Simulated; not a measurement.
Reaction (ligand exchange at a W–N bond): `C[N]=[W]([NH2])(=[O])[N](C)C` + dimethylamine → `C[N]=[W](=[O])([N](C)C)[N](C)C` + NH₃

Program: an electronic-structure code. Geometries: PBE0-D4/def2-TZVP. ΔE: electronic, gas phase. CCSD(T)/CBS is the MP2 limit (def2-TZVPP, def2-QZVPP) plus CCSD(T) − MP2 in def2-TZVPP, frozen cores. This one scheme is used for every species. DFT in def2-TZVPP. HSE06 is defined as in plane-wave codes. Elements past krypton have def2 core potentials. For W outer-core shells are correlated without core-valence functions, which leaves a few kJ/mol of doubt a bond. Each species was taken in one conformer, which may not be the lowest.

`C[N]=[W]([NH2])(=[O])[N](C)C`:

Z-matrix (Å, degrees):
```
W
C 1 2.944
O 1 1.722 2 88.9
N 1 1.759 2 130.2 3 -122.1
N 1 1.962 2 105.4 3 109.7
N 1 1.950 2 25.4 3 -141.9
C 1 3.054 2 47.3 3 -142.3
H 2 1.098 1 126.1 3 67.8
H 2 1.092 1 76.0 3 -33.9
H 2 1.098 1 122.2 3 -136.7
C 4 1.420 1 154.2 2 112.9
H 5 1.008 1 123.1 2 -63.1
H 5 1.007 1 125.0 2 126.8
H 7 1.089 1 80.1 2 177.4
H 7 1.099 1 121.6 2 -77.1
H 7 1.099 1 124.6 2 71.5
H 11 1.096 4 110.3 1 -122.0
H 11 1.096 4 110.3 1 119.7
H 11 1.096 4 112.4 1 -1.3
```

`CNC`:

Z-matrix (Å, degrees):
```
C
N 1 1.445
H 1 1.094 2 109.4
H 1 1.092 2 110.0 3 117.9
H 1 1.104 2 114.0 3 -120.2
C 2 1.445 1 112.8 3 65.3
H 2 1.011 1 109.8 3 -171.9
H 6 1.104 2 114.0 1 54.9
H 6 1.094 2 109.4 1 -65.3
H 6 1.092 2 110.0 1 176.8
```

`C[N]=[W](=[O])([N](C)C)[N](C)C`:

Z-matrix (Å, degrees):
```
W
C 1 2.957
C 1 3.054 2 116.6
N 1 1.956 2 105.3 3 20.4
C 1 3.054 2 47.2 3 -86.3
N 1 1.762 2 130.2 3 -107.6
O 1 1.725 2 88.8 3 129.6
C 1 2.956 2 90.3 3 40.7
N 1 1.956 2 25.1 3 -86.7
H 2 1.099 1 122.5 3 5.9
H 2 1.092 1 76.2 3 -97.1
H 2 1.098 1 125.8 3 161.1
H 3 1.099 1 124.6 2 134.7
H 3 1.089 1 79.9 2 -119.6
H 3 1.099 1 121.8 2 -14.2
H 5 1.099 1 121.8 2 77.2
H 5 1.099 1 124.6 2 -71.8
H 5 1.089 1 79.9 2 -177.4
C 6 1.420 1 153.8 2 -111.6
H 8 1.092 1 76.2 2 56.1
H 8 1.099 1 122.6 2 -46.9
H 8 1.098 1 125.8 2 157.9
H 19 1.096 6 112.5 1 -0.2
H 19 1.096 6 110.3 1 120.6
H 19 1.096 6 110.3 1 -121.1
```

NH₃:

```xyz
4

N    -0.031   -0.226    0.165
H     0.508    0.501    0.620
H     0.446   -0.454   -0.698
H    -0.924    0.180   -0.087
```

```tsv
level	ΔE (kJ/mol)
HSE06-D4	-11.5
CAM-B3LYP-D4	-8.4
ωB97X-V	-8.1
ωB97M-V	-8.9
B2PLYP	-9.6
revPBE	-1.6
HSE06	-3.3
SCS-MP2/def2-TZVPP	-19.6
```

(1) What does CCSD(T)/CBS give? (An estimate is asked.)

Largest T1 diagnostic among the species: 0.019.

Answers

(1) The calculation gave: -16.1 kJ/mol. The listed levels differ from it by 4.6, 7.7, 8.0, 7.2, 6.5, 14.5, 12.8, -3.5 kJ/mol.

The D4 term adds −13.6 kJ/mol with B3LYP and −8.5 kJ/mol with PBE0; it sums over pairs of atoms, weighted by their polarisabilities, and B3LYP, whose exchange is more repulsive, gets the larger term. From r2SCAN to r2SCAN0 (25 % exact exchange), in def2-TZVPP and without D4, ΔE moves by +3.1 kJ/mol.

B3LYP here is the variant with VWN-RPA as its local correlation; programs differ in this.

CCSD(T)/CBS has its own doubt, a few kJ/mol and more with outer-core shells, so smaller differences from it don't rank the levels.

Wall times of runs on species here (4 to 25 atoms): PBE0-D4/def2-TZVPP single point (4 runs), 0.46 to 4.5 s each on 2 to 4 threads, plus one NVIDIA H100 GPU for 2 of the runs; CAM-B3LYP-D4/def2-TZVPP single point (4 runs), 0.56 to 5.5 s each on 2 to 4 threads, plus one NVIDIA H100 GPU for 2 of the runs; wB97X-V/def2-TZVPP single point (4 runs), 1.9 to 11 s each on 2 to 4 threads, plus one NVIDIA H100 GPU for 2 of the runs; CCSD(T)/def2-QZVPP single point, 10 s on 2 threads; PBE0-D4/def2-TZVP relaxation (4 runs), 2.4 to 60 s each on 2 to 4 threads, plus one NVIDIA H100 GPU for 2 of the runs; CCSD(T)/def2-TZVPP single point (4 runs), 1.6 s to 2.6 min each on 2 to 4 threads, plus one NVIDIA H100 GPU for 2 of the runs. The processor was AMD EPYC 7R13 (where recorded). Some hosts and some GPUs were shared, and the program was a development build.
